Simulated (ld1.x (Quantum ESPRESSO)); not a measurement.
## Building the PAW potential for chromium (Cr) (LDA (PZ), scalar-relativistic).

Cr, PAW, made with ld1.x (Quantum ESPRESSO) 7.5 (LDA (PZ), scalar-relativistic). Core [Ne] 3s2, reference 3p6 3d5 4s0 4p1. Waves: 4s (bound, empty): rcut 2.35, rcutus 3.25 bohr; 4s channel at 0.75 Ry: rcut 2.35, rcutus 3.25 bohr; 3p (bound): rcut 1.40, rcutus 1.65 bohr; 4p (bound): rcut 1.40, rcutus 1.65 bohr; 3d (bound): rcut 2.00, rcutus 2.30 bohr; 3d channel at 1.95 Ry: rcut 2.00, rcutus 2.30 bohr. Local part: all-electron potential smoothed inside 3.25 bohr (lloc = -1). Core correction: a·sin(br)/r model core, default radius (core density twice the valence density). Augmentation charge: BG, radius 1.35 bohr.

(1) Estimate the cutoffs (Ry, on a coarse ladder) from which the occupation-weighted sum of valence levels, in a spherical-Bessel basis at the reference potential, stays within 10 and 1 mRy of its value at 400 Ry.

(2) What does a ghost test show?

(3) Is the overlap operator S = 1 + Σ q|β⟩⟨β| positive definite (Bessel basis up to 400 Ry)?

(4) Which valence shell sets the plane-wave cutoff?

Answers

(1) 40 Ry and 55 Ry.

(2) No extra level below or beside the all-electron valence levels (s, p, d, f tested).

(3) Yes: its lowest eigenvalue is 0.14 (p channel).

(4) 4p: its level needs 45 Ry to come within 1 mRy, against 35 Ry for 3p.

Test run stopped at test 1 of 9 (negative rho).

Time and hardware: the run behind this took 1.6 s (wall time) on one thread (processor not recorded).
